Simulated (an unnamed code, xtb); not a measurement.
**Relative energy of two isomers of C6H4BrN**

Structure X is `N#CC1=C(Br)C=CC1`, a singlet and structure Y is `N#C[C@@H]1C=CC=C1Br`, a singlet. Both are isolated molecules in the gas phase, relaxed with r2SCAN-D4/def2-SVP.

Runs give these differences E(Y) − E(X): GFN2-xTB +0.271 eV; HF/STO-3G +0.352 eV (at GFN2-xTB geometries); r2SCAN-D4/def2-SVP//GFN2-xTB +0.471 eV.

Q: Estimate E(Y) − E(X) at the level CCSD(T)/def2-SVP + ΔMP2/def2-TZVPP.

A: Calculated at CCSD(T)/def2-SVP + ΔMP2/def2-TZVPP: E(Y) − E(X) = +0.273 eV, so structure X lies lower.

The same difference at several levels:

```json
{"level": "GFN2-xTB", "geometry": "GFN2-xTB", "E(Y) − E(X) (eV)": "+0.271", "departure from the last row (eV)": "−0.002", "job, with rough time for the two": "optimisation"}
{"level": "HF/STO-3G", "geometry": "GFN2-xTB", "E(Y) − E(X) (eV)": "+0.352", "departure from the last row (eV)": "+0.079", "job, with rough time for the two": "single point, 0.56 s"}
{"level": "r2SCAN-D4/def2-SVP//GFN2-xTB", "geometry": "GFN2-xTB", "E(Y) − E(X) (eV)": "+0.471", "departure from the last row (eV)": "+0.198", "job, with rough time for the two": "single point, 4.7 s"}
{"level": "r2SCAN-D4/def2-SVP", "geometry": "r2SCAN-D4/def2-SVP", "E(Y) − E(X) (eV)": "+0.447", "departure from the last row (eV)": "+0.174", "job, with rough time for the two": "optimisation, 44 s"}
{"level": "HF/def2-SVP", "geometry": "r2SCAN-D4/def2-SVP", "E(Y) − E(X) (eV)": "+0.242", "departure from the last row (eV)": "−0.031", "job, with rough time for the two": "part of the CCSD(T) run"}
{"level": "MP2/def2-SVP", "geometry": "r2SCAN-D4/def2-SVP", "E(Y) − E(X) (eV)": "+0.329", "departure from the last row (eV)": "+0.056", "job, with rough time for the two": "part of the CCSD(T) run"}
{"level": "CCSD(T)/def2-SVP", "geometry": "r2SCAN-D4/def2-SVP", "E(Y) − E(X) (eV)": "+0.270", "departure from the last row (eV)": "−0.003", "job, with rough time for the two": "single point"}
{"level": "CCSD(T)/def2-SVP + ΔMP2/def2-TZVPP", "geometry": "r2SCAN-D4/def2-SVP", "E(Y) − E(X) (eV)": "+0.273", "departure from the last row (eV)": "", "job, with rough time for the two": "single point, 2.2 min"}
```

As drawn, both hold the same kinds of bond in the same numbers.

The levels shown agree on the order. The largest departure from CCSD(T)/def2-SVP + ΔMP2/def2-TZVPP is that of r2SCAN-D4/def2-SVP//GFN2-xTB, 0.198 eV. The last row adds to CCSD(T) the change of the MP2 difference between the two basis sets, here +0.003 eV.

With thermal terms from frequencies at re-optimised GFN2-xTB minima (ideal gas, soft modes damped towards free rotors, one conformer each, 298.15 K, 1 atm): the zero-point term adds +0.002 eV; ΔH is +0.274 and ΔG +0.272 eV.

The correlated steps freeze 16 core orbitals; the filled d shell of Br is correlated, in a basis made for valence electrons. Mirror images aren't counted in ΔG. Programs: unnamed code, xtb 6.7.1; the last row on 4 threads of Arm Neoverse V1 on a shared host.

Wall time of the runs with 12 atoms in the input: unnamed code (10 runs), 0.28 to 54 s each. They ran on 4 threads of Arm Neoverse V1. Each time covers all that its run computed. The machines were shared, and the unnamed code was a development build.
